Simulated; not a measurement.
Correlation energies from several functionals, in hartree. Species: Am [Rn] 5f7 7s2; Os72+ [He] 2s2; Cm3+ [Rn] 5f7. Method: non-relativistic Kohn-Sham, exchange-only B88, spin-polarised, spherical densities, point nucleus; computed with a radial shooting solver on a logarithmic mesh with Libxc functionals. Every spin shell is full or empty, so the densities are truly spherical. Functionals are evaluated on that one density, not self-consistently.

functional       Am     Os72+     Cm3+
PW92        -10.014  -0.57262  -10.021
VWN5        -10.053  -0.57402  -10.061
Wigner      -5.0408  -0.22369  -4.9809
PBE         -5.9689  -0.11308  -5.9733
PBEsol      -6.6627  -0.14399  -6.6620
P86         -6.6996  -0.45093  -6.6933
PW91        -6.3929  -0.16547  -6.4001
AM05        -9.4680  -0.50254  -9.4820
OP (B88)    -5.0617  -0.17496  -5.0621
revTPSS     -6.0152  -0.11837  -6.0133
B95         -7.4528  -0.24965  -7.4812

Cost: 3 timed runs behind this took 0.07 to 0.38 s of wall time each, on one thread (processor not recorded).
